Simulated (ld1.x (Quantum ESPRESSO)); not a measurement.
**Building the TM potential for radium (LDA (PZ), scalar-relativistic).**

ld1.x (Quantum ESPRESSO) 7.5 input, shortened:

```
&input
   title='Ra', zed=88., rel=1, dft='PZ', iswitch=3,
   config='[Rn] 6d0 7s2 7p0'
 /
 &inputp
   pseudotype=2, tm=.true., lloc=-2, rcloc=4.15,
   nlcc=.true., rcore=2.00
 /
3
7S  1  0   2.00   0.00  3.80  3.80  0.0
6P  2  1   6.00   0.00  3.60  3.60  0.0
6D  3  2   0.00   0.00  4.20  4.20  0.0
 &test
   configts(1)='6p6 6d0 7s2 7p0'
 /
```

All-electron outer shells of the reference configuration (LDA (PZ), scalar-relativistic, ld1.x):

```
shell  level (eV)  outermost node (bohr)  outermost maximum (bohr)
   5d      -69.25                   0.46                      0.88
   6s      -35.18                   0.86                      1.51
   6p      -16.70                   0.98                      1.84
   7s       -3.42                   1.99                      4.00
   6d       -1.44                   1.22                      3.03
   7p       -1.06                   2.56                      5.74
```

What the tests gave:

| Quantity | Value |
| --- | --- |
| Cutoffs needed | 8 Ry and 12 Ry (the cutoffs (Ry, on a coarse ladder) from which the occupation-weighted sum of valence levels, in a spherical-Bessel basis at the reference potential, stays within 10 and 1 mRy of its value at 400 Ry) |
| Ghost test | no extra level below or beside the all-electron valence levels (s, p, d, f tested) (spherical-Bessel basis up to 400 Ry, 20 bohr box) |
| Largest excitation error | -287 meV (all-electron minus pseudo) for 6p6 6d0 7s0 7p2, out of 7 test configurations |

Generation and tests took about 2 s on one core of a shared server CPU.
